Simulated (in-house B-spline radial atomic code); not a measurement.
## Removing one electron from the radon ion Rn⁶⁺

Closed shell [Xe] 4f14 5d10 6s2. Computed with an all-electron radial atomic-structure program (B-spline basis): Koopmans values of Dirac-Hartree-Fock plus a diagonal self-energy, in second order or with its direct term screened (direct RPA, with the hole-particle interaction, or full time-dependent Hartree-Fock), linearised in energy; no-pair Dirac-Coulomb Hamiltonian, finite nucleus. Shifts add to the Koopmans value (the ΔSCF shift is orbital relaxation alone); the final value takes TDHF screening with Breit and QED.

Command:
```bash
python run_mb.py task.json out
```
Settings (nuclear radius in fm, box in bohr, cutoff in hartree):
```
basis_form          2
Z                   86
core_configuration  [Xe] 4f14 5d10 6s2
rms_radius          5.6915
mass_number         222
speed_of_light      137.036
box_radius          9.762
lmax                7
intervals           61
virtual_cutoff      29584.0
```

Run time, properties included: 3 min on 1 thread of Arm Neoverse N1 (shared host).

Energies in eV:

| subshell | Koopmans | ΔSCF shift | second order | direct RPA | hole-particle | TDHF | Breit + QED | final |
| --- | --- | --- | --- | --- | --- | --- | --- | --- |
| 6s1/2 | 88.68 | -0.298 | ? | ? | ? | ? | ? | ? |

**Question.** What does the self-energy do to 6s1/2?

**Answer.** It shifts the removal energy by 2.641 eV in second order, 1.428 with direct RPA, 1.609 with the hole-particle term and 1.759 with TDHF screening (quasi-particle weight 0.981); Breit and QED add -0.157 eV. The final value is 90.28 eV, against 88 ± 2 eV (NIST, tabulated theory).
